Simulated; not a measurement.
C3H6Si, SMILES `CC1=C[SiH2]1` with one electron removed (charge 1, multiplicity 2), frozen-core CCSD(T)/cc-pVTZ // PBE-D3(BJ)/def2-TZVP run with an electronic-structure code. The run hit its time limit unfinished.

Input:
```yaml
crystal:
  periodic: [false, false, false]
  atoms:
    - { symbol: C, position_ang: [1.582116, -0.146158, 0.01589] }
    - { symbol: C, position_ang: [0.101301, -0.081828, -0.040821] }
    - { symbol: C, position_ang: [-0.918102, -0.806139, -0.523594] }
    - { symbol: Si, position_ang: [-1.521055, 0.69704, 0.306018] }
    - { symbol: H, position_ang: [1.926893, -0.138497, 1.061345] }
    - { symbol: H, position_ang: [2.023495, 0.741469, -0.462864] }
    - { symbol: H, position_ang: [1.975956, -1.047084, -0.479277] }
    - { symbol: H, position_ang: [-1.02401, -1.74419, -1.071868] }
    - { symbol: H, position_ang: [-2.140889, 0.646982, 1.664071] }
    - { symbol: H, position_ang: [-2.005704, 1.878404, -0.468902] }
basis:
  gaussian: { orbitals: cc-pVTZ }
correlation:
  method: ccsd_t
total_charge: 1
magnetization:
  spin_polarized: true
  initial_magnetization: 1
```

The last lines of the output:

```
1175 factors; integrals over basis functions are off by at most 1.2e-3 eV
mean field evaluation 1: about -11030.8538 eV, gradient 3.5e1 eV
mean field evaluation 2: about -11030.8636 eV, gradient 3.5e1 eV
mean field evaluation 4: about -11038.8487 eV, gradient 4.1e0 eV
mean field evaluation 8: about -11039.4946 eV, gradient 3.3e-1 eV
mean field evaluation 16: about -11039.5034 eV, gradient 7.7e-1 eV
mean field evaluation 32: about -11035.2879 eV, gradient 2.5e1 eV
mean field evaluation 64: about -11039.4981 eV, gradient 5.0e-6 eV
mean field evaluation 96: about -11039.2949 eV, gradient 1.9e0 eV
mean field evaluation 128: about -11039.5318 eV, gradient 1.8e-1 eV
mean field evaluation 160: about -11037.6053 eV, gradient 4.1e-2 eV
mean field evaluation 192: about -11035.6507 eV, gradient 5.6e-1 eV
mean field evaluation 224: about -11039.5430 eV, gradient 6.5e-3 eV
mean field evaluation 256: about -11037.6055 eV, gradient 1.0e-3 eV
mean field evaluation 288: about -11034.3631 eV, gradient 8.7e0 eV
mean field evaluation 320: about -11031.1086 eV, gradient 2.9e-1 eV
mean field evaluation 352: about -11039.5294 eV, gradient 1.6e-1 eV
mean field evaluation 384: about -11037.6054 eV, gradient 2.1e-2 eV
mean field evaluation 416: about -11039.4981 eV, gradient 3.1e-6 eV
mean field -11039.54614841 eV, -405.6958380808 hartree, gradient 2.3e-6 eV, S^2 0.785940; 13 other end points of the search recorded, 0 dependent functions left out
determinant -11039.54614841 eV, -405.6958380808 hartree, with singles and doubles -11056.52536184 eV, -406.3198126655 hartree
determinant -11039.54300598 eV, -405.6957225989 hartree, with singles and doubles -11056.64954159 eV, -406.3243761873 hartree
determinant -11039.53880151 eV, -405.6955680872 hartree, with singles and doubles -11056.63802181 eV, -406.3239528429 hartree
determinant -11039.49809444 eV, -405.6940721302 hartree, with singles and doubles -11056.11073401 eV, -406.3045753739 hartree
determinant -11037.60549839 eV, -405.6245205080 hartree, with singles and doubles -11054.93177555 eV, -406.2612494496 hartree
determinant -11039.54614841 eV, -405.6958380808 hartree, with singles and doubles -11056.38415588 eV, -406.3146234422 hartree
determinant -11039.54300598 eV, -405.6957225989 hartree, with singles and doubles -11056.39277220 eV, -406.3149400860 hartree
determinant -11039.53880151 eV, -405.6955680872 hartree, with singles and doubles -11056.39270147 eV, -406.3149374868 hartree
```
